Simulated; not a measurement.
All-electron atom: Ho19+ in [Kr] 4d8 4f4 (not the ground configuration).

Calculated with a radial shooting solver on a logarithmic mesh with Libxc functionals: scalar-relativistic Kohn-Sham, SCAN, spin-unpolarised, spherical densities, finite nucleus; meta-GGA in the generalised Kohn-Sham scheme; Fermi nuclear charge, rms radius 5.2022 fm.

Energy parts (eV):
part                      energy
total                 -339461.20
kinetic                367397.04
electron-nucleus      -807343.54
Hartree                107347.51
exchange-correlation    -6862.21

Orbitals (lengths in bohr, moments of r in powers of bohr; r(max) is where P^2 peaks):
orbital,occ.,eigenvalue (eV),<1/r>,r(max),<r>
1s,2,-56073.04,76.04,0.01311,0.02074
2s,2,-9823.619,17.71,0.07454,0.08804
2p,6,-8756.631,16.38,0.06061,0.07806
3s,2,-2592.559,6.543,0.2107,0.2291
3p,6,-2264.041,6.117,0.2073,0.2282
3d,10,-1848.398,5.791,0.1696,0.2073
4s,2,-888.6286,2.847,0.4769,0.5023
4p,6,-775.5090,2.644,0.4950,0.5248
4d,8,-622.4526,2.412,0.5035,0.5465
4f,4,-452.8865,2.120,0.4595,0.5575

The highest occupied level is 4f at -452.89 eV. The electron density at the nucleus is 8.466e+05 e/bohr^3 (large components only). The density falls to 0.001 e/bohr^3 at r = 1.57 bohr. Summed over all electrons, <r^2> = 7.664 bohr^2, which gives a Langevin (diamagnetic) susceptibility term of -6.07 x 10^-6 cm^3/mol.

Empty levels of this run are not shown, since the potential may be unsettled where no density lies.

Timing: the run behind this needed 0.13 s on one thread (processor not recorded).
